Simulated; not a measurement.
`FC#C[TeH]`. Charge 0, multiplicity 1. Te: def2 effective core potential.

Cartesian coordinates in Å:
```
F -0.062 -1.689 1.978
C -0.150 -0.815 1.060
C -0.219 0.006 0.187
Te -0.484 1.440 -1.209
H 0.915 1.057 -2.017
```

(1) List the harmonic frequencies (cm⁻¹, unscaled) at PBE0-D4/def2-TZVP. (Estimate.)

(2) Is this a minimum?

(3) Give the ideal-gas thermochemistry at 298.15 K and 1 bar (rigid rotor, harmonic oscillator; point group Cs, symmetry number 1).

(4) And at 400, 500, 600, 800 and 1000 K?

(5) Rotational constants (cm⁻¹)?

## Answers

(1) Computed: 141, 173, 366, 382, 440, 716, 1194, 2141, 2382.

(2) Yes, all 9 modes are real.

(3) Zero-point energy 47.5 kJ/mol; H(298) − E = 63.5 kJ/mol; entropy 311.7 J/(mol·K), of which translation 173.0, rotation 103.2, vibration 35.5; G(298) − E = -29.4 kJ/mol.

(4) 
```
T (K)  H − E (kJ/mol)  S (J/mol/K)  G − E (kJ/mol)
  400            71.1        333.7           -62.3
  500            79.2        351.6           -96.6
  600            87.6        367.0          -132.6
  800           105.4        392.5          -208.6
 1000           124.1        413.4          -289.3
```

(5) 6.029, 0.03939, 0.03913.

Wall-clock times of runs on this molecule (5 atoms): PBE0-D4/def2-TZVP relaxation, 23 s; PBE0-D4/def2-TZVP vibrational analysis, 65 s. They ran on 2 threads of Arm Neoverse V1. The hosts were shared, and the program was a development build.
